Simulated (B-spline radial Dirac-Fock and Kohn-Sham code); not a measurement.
X-ray scattering factor of Ga²²⁺

System: Ga²²⁺, [He] 2s2 2p5.

The computed values come from a radial finite-basis atomic code: configuration-average Dirac-Fock orbitals. f₀ is the Fourier transform of the spherical electron density, S the Waller-Hartree incoherent function, and s = sin θ/λ.

| s (Å⁻¹) | f₀ | S |
| --- | --- | --- |
| 0 | 9.000 | 0.000 |
| 0.09 | 8.981 | 0.023 |
| 0.11 | 8.972 | 0.034 |
| 0.13 | 8.961 | 0.047 |
| 0.16 | 8.941 | 0.071 |
| 0.19 | 8.917 | 0.100 |
| 0.23 | 8.878 | 0.146 |
| 0.28 | 8.820 | 0.215 |
| 0.34 | 8.737 | 0.315 |
| 0.41 | 8.621 | 0.452 |
| 0.5 | 8.445 | 0.660 |
| 0.6 | 8.215 | 0.927 |
| 0.73 | 7.872 | 1.320 |
| 0.88 | 7.426 | 1.821 |
| 1.07 | 6.809 | 2.494 |
| 1.29 | 6.064 | 3.275 |
| 1.56 | 5.167 | 4.170 |
| 1.89 | 4.178 | 5.099 |
| 2.28 | 3.232 | 5.935 |
| 2.76 | 2.412 | 6.636 |
| 3.34 | 1.818 | 7.171 |
| 4.04 | 1.444 | 7.591 |
| 4.89 | 1.210 | 7.958 |

f₀ starts at the number of electrons, 9, and has fallen to half at s ≈ 1.78 Å⁻¹. The sum of ⟨r²⟩ over the electrons is 0.3151 bohr².
